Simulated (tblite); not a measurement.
Species: C5H10ClO (doublet state).
Atom-mapped SMILES: `[CH3:1][CH:2][C@@H:3]([Cl:4])[CH2:5][O:6][CH3:7]` (hydrogens: H8, H9, H10 on C1; H11 on C2; H12 on C3; H13, H14 on C5; H15, H16, H17 on C7)

The geometry is computed with GFN2-xTB (gas phase). This method treats the open shell by occupation alone, without spin polarisation.

Task: Give the optimised bond lengths and angles.

Result: 
```
                bond  length (bohr)   order
               C1–C2          2.787  single
               C2–C3          2.695  single
              C3–Cl4          3.660  single
               C3–C5          2.868  single
               C5–O6          2.665  single
               O6–C7          2.654  single
C1–H8, C1–H9, C1–H10          2.062  single
              C2–H11          2.038  single
              C3–H12          2.057  single
              C5–H13          2.079  single
              C5–H14          2.081  single
      C7–H15, C7–H17          2.073  single
              C7–H16          2.056  single
```

Bonds in one row agree within 0.02 bohr and their mean is given. Orders are formal, as drawn. A selection of angles:
```
     angle  degrees
  C2–C1–H8    110.4
  C2–C1–H9    111.4
  H8–C1–H9    109.6
 H8–C1–H10    106.6
  C1–C2–C3    123.0
 C1–C2–H11    117.8
 C3–C2–H11    118.5
 C2–C3–Cl4    108.3
  C2–C3–C5    115.9
 C2–C3–H12    114.1
 Cl4–C3–C5    104.0
Cl4–C3–H12    101.0
 C5–C3–H12    111.9
  C3–C5–O6    107.2
 C3–C5–H13    110.3
 C3–C5–H14    110.1
 O6–C5–H13    110.4
 O6–C5–H14    110.5
H13–C5–H14    108.3
  C5–O6–C7    112.9
 O6–C7–H15    111.3
 O6–C7–H16    106.4
H15–C7–H16    109.5
```

Dihedral angles: C1–C2–C3–Cl4 84° (synclinal); C2–C3–C5–O6 70° (synclinal); C3–C5–O6–C7 179° (antiperiplanar).

Of the pairs four or more bonds apart, H9···H12 is among the closest relative to their van der Waals radii: 2.41 Å, 101 % of the sum of Bondi's values. C2 (carbon bonded to 2 C and H) is almost planar (angles 123.0°, 118.5° and 117.8°, sum 359.3°, 0.06 Å off the plane of its three neighbours). The 3 C–C bonds span 1.426 Å (C2–C3, drawn single) to 1.518 Å (C3–C5, drawn single), a spread of 0.092 Å. O6 (oxygen bonded to 2 C) is bent (angle 112.9°).

Point group: C1 (no symmetry element, even within 0.4 Å). Its GFN2-xTB frequencies are all real (lowest 66 cm⁻¹). 3 starts were optimised and ended at 0.00, 1.31 and 1.45 kcal/mol (GFN2-xTB); the lowest of these is shown.

One conformer stands for the species.

Wall time of the runs with 17 atoms in the input: GFN2-xTB harmonic vibrations run, 0.45 s; GFN2-xTB geometry optimisation, 0.48 s. They ran on one thread of Arm Neoverse V2. This isn't a like-for-like benchmark. The hosts were shared with other jobs.
